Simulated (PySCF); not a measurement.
Isomers of C9H12O, mass 136.089 u with the commonest isotopes. Level of theory: PBE0/pcSseg-1 in PySCF (dipole) on a GFN2-xTB geometry, gas phase. One conformer each, none proved a minimum here; rigid rotors.

Question: Order these by radius of gyration √(Σ m r²/M), largest first.
A. `[CH2:1]=[C:2]1[CH:3]=[C:4]([CH3:5])/[C:6]1=[CH:7]/[CH2:8][O:9][CH3:10]` with C6–C7–C8–O9 -119°, C7–C8–O9–C10 69°
B. `[CH3:1][CH:2]([CH3:3])[O:4][c:5]1[cH:6][cH:7][cH:8][cH:9][cH:10]1` with C1–C2–O4–C5 79°, C2–O4–C5–C6 180°
C. `[O:1]=[CH:2][C@H:3]1/[CH:4]=[CH:5]\[CH2:6][CH2:7]/[CH:8]=[CH:9]\[CH2:10]1` with O1–C2–C3–C4 103°, C2–C3–C4–C5 86°, C4–C5–C6–C7 88°, C5–C6–C7–C8 -46°, C6–C7–C8–C9 -34°
D. `[CH3:1][CH2:2][O:3][c:4]1[cH:5][cH:6][cH:7][cH:8][c:9]1[CH3:10]` with C1–C2–O3–C4 180°, C2–O3–C4–C5 0° (2-methylphenetole)

Answer: A (2.423 Å), B (2.389 Å), D (2.344 Å), C (2.222 Å).

Question: Order these by rotational constant C, smallest first.
A. `[O:1]=[CH:2][C@H:3]1/[CH:4]=[CH:5]\[CH2:6][CH2:7]/[CH:8]=[CH:9]\[CH2:10]1` with O1–C2–C3–C4 103°, C2–C3–C4–C5 86°, C4–C5–C6–C7 88°, C5–C6–C7–C8 -46°, C6–C7–C8–C9 -34°
B. `[CH3:1][CH2:2][c:3]1[cH:4][cH:5][cH:6][cH:7][c:8]1[O:9][CH3:10]` with C1–C2–C3–C4 95°, C7–C8–O9–C10 1° (2-ethylanisole)
C. `[CH3:1][CH:2]([CH3:3])[O:4][c:5]1[cH:6][cH:7][cH:8][cH:9][cH:10]1` with C1–C2–O4–C5 79°, C2–O4–C5–C6 180°

Answer: C (677.7 MHz), B (792.2 MHz), A (818.1 MHz).

Question: Order these by rotational constant B, smallest first.
A. `[CH3:1][CH:2]([CH3:3])[O:4][c:5]1[cH:6][cH:7][cH:8][cH:9][cH:10]1` with C1–C2–O4–C5 79°, C2–O4–C5–C6 180°
B. `[CH3:1][CH2:2][c:3]1[cH:4][cH:5][cH:6][cH:7][c:8]1[O:9][CH3:10]` with C1–C2–C3–C4 95°, C7–C8–O9–C10 1° (2-ethylanisole)
C. `[CH2:1]=[C:2]1[CH:3]=[C:4]([CH3:5])/[C:6]1=[CH:7]/[CH2:8][O:9][CH3:10]` with C6–C7–C8–O9 -119°, C7–C8–O9–C10 69°
D. `[CH:1]#[C:2]/[CH:3]=[C:4]1\[CH2:5][CH2:6][CH2:7][C@H:8]1[CH2:9][OH:10]` with C7–C8–C9–O10 -169°, C8–C9–O10–H 59°, C3–C4–C5–C6 -169°, C4–C5–C6–C7 -31°, C5–C6–C7–C8 40°, C6–C7–C8–C9 -156°
E. `[CH3:1][CH2:2][O:3][c:4]1[cH:5][cH:6][cH:7][cH:8][c:9]1[CH3:10]` with C1–C2–O3–C4 180°, C2–O3–C4–C5 0°
F. `[O:1]=[CH:2][C@H:3]1/[CH:4]=[CH:5]\[CH2:6][CH2:7]/[CH:8]=[CH:9]\[CH2:10]1` with O1–C2–C3–C4 103°, C2–C3–C4–C5 86°, C4–C5–C6–C7 88°, C5–C6–C7–C8 -46°, C6–C7–C8–C9 -34°

Answer: A (768.9 MHz), C (845.4 MHz), E (917.4 MHz), F (968.7 MHz), D (1065 MHz), B (1413 MHz).

```json
{"SMILES": "O=C[C@H]1/C=C\\CC/C=C\\C1", "point group": "C1", "Ia (u·Å²)": "204.78", "Ib (u·Å²)": "521.71", "Ic (u·Å²)": "617.73", "κ": "-0.82", "μa (D)": "3.23", "μb (D)": "0.05", "μc (D)": "0.31"}
{"SMILES": "CC(C)Oc1ccccc1", "point group": "C1", "Ia (u·Å²)": "150.91", "Ib (u·Å²)": "657.25", "Ic (u·Å²)": "745.68", "κ": "-0.93", "μa (D)": "1.03", "μb (D)": "1.02", "μc (D)": "0.24"}
{"SMILES": "C=C1C=C(C)/C1=C/COC", "point group": "C1", "Ia (u·Å²)": "252.57", "Ib (u·Å²)": "597.79", "Ic (u·Å²)": "748.05", "κ": "-0.74", "μa (D)": "1.95", "μb (D)": "0.23", "μc (D)": "0.65"}
{"SMILES": "C#C/C=C1\\CCC[C@H]1CO", "point group": "C1", "Ia (u·Å²)": "304.27", "Ib (u·Å²)": "474.49", "Ic (u·Å²)": "746.38", "κ": "-0.21", "μa (D)": "1.97", "μb (D)": "1.69", "μc (D)": "0.81"}
{"SMILES": "O=C1C=C[C@@H](C2CCC2)C1", "point group": "C1", "Ia (u·Å²)": "143.69", "Ib (u·Å²)": "665.03", "Ic (u·Å²)": "757.25", "κ": "-0.94", "μa (D)": "3.58", "μb (D)": "1.46", "μc (D)": "0.92"}
{"SMILES": "CCc1ccccc1OC", "point group": "C1", "Ia (u·Å²)": "324.79", "Ib (u·Å²)": "357.74", "Ic (u·Å²)": "637.93", "κ": "0.62", "μa (D)": "0.35", "μb (D)": "1.29", "μc (D)": "0.19"}
{"SMILES": "CCOc1ccccc1C", "point group": "Cs", "Ia (u·Å²)": "201.52", "Ib (u·Å²)": "550.91", "Ic (u·Å²)": "742.98", "κ": "-0.74", "μa (D)": "1.19", "μb (D)": "0.73", "μc (D)": "0.00"}
```

Time and hardware: 7 timed runs behind this (PBE0/pcSseg-1 NMR shielding; inputs of 22 atoms) took 47 to 95 s of wall time each (median 57 s), on one thread of Arm Neoverse V1 (where recorded). Some hosts were shared, so the times are rough.
